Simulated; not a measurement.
Harmonic frequencies (cm⁻¹) at PBE0-D4/def2-TZVP from the program: 149, 207, 291, 298, 345, 360, 508, 783, 827, 871, 936, 1566, 3605, 3709, 3914.

Each molecule was computed in one conformer, which needn't be the lowest.

**Question.** Which molecule is it?
A. `C[B]S`•
B. `[NH][SiH](O)Cl`•
C. `[CH2]C(F)F`•
D. `N[Si](O)Cl`•

**Answer.** D.

Wall-clock times of runs on species here: PBE0-D4/def2-TZVP vibrational analysis (4 runs), 52 to 71 s each. They ran on 2 to 4 threads of AMD EPYC 7R13 or Arm Neoverse V2 (where recorded). Some shared hosts; development build.
